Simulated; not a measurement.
Values are calculated unless marked as measured or tabulated.
Excited configurations of Fr3+: one electron is placed in a higher orbital outside [Hg] 6p3. The ground configuration is [Hg] 6p4. Level of theory: scalar-relativistic Kohn-Sham, r2SCAN, spin-unpolarised, spherical densities, finite nucleus; meta-GGA in the generalised Kohn-Sham scheme; Fermi nuclear charge, rms radius 5.6951 fm (a radial shooting solver on a logarithmic mesh with Libxc functionals). Excitation = E - E(ground); binding = E(ion) - E, where the ion is the core of charge +4; n* = 4/sqrt(2 binding) in atomic units, and the quantum defect is n - n*.

outer orbital,excitation (eV),binding (eV),n*,quantum defect,eigenvalue (eV),<r> (bohr)
5f,21.461,20.805,3.235,1.765,-15.834,2.163
6d,18.754,23.512,3.043,2.957,-19.972,2.895
6f,30.544,11.721,4.310,1.690,-10.048,5.479
7s,19.321,22.945,3.080,3.920,-20.563,3.661
7p,24.124,18.142,3.464,3.536,-16.168,4.412
7d,29.449,12.817,4.121,2.879,-11.228,5.806
7f,34.533,7.732,5.306,1.694,-6.781,9.111

The Delta-SCF ionisation energy is 42.266 eV (NIST Atomic Spectra Database: 39 eV, theoretical). Self-interaction in the functional shifts the binding energies and quantum defects, so they are the method's values and not measured ones. Spin polarisation and multiplet splitting are left out, so open shells lie too high by an amount that depends on their filling. Spin-orbit splitting is averaged out at the scalar-relativistic level.

Beside tabulated values, note that spin-unpolarised runs miss the spin-polarisation part of the exchange energy of open shells, and scalar-relativistic runs lack spin-orbit coupling.

Cost: 9 timed runs behind this needed 0.17 to 0.2 s of wall time each (median 0.19 s), on one thread (processor not recorded).
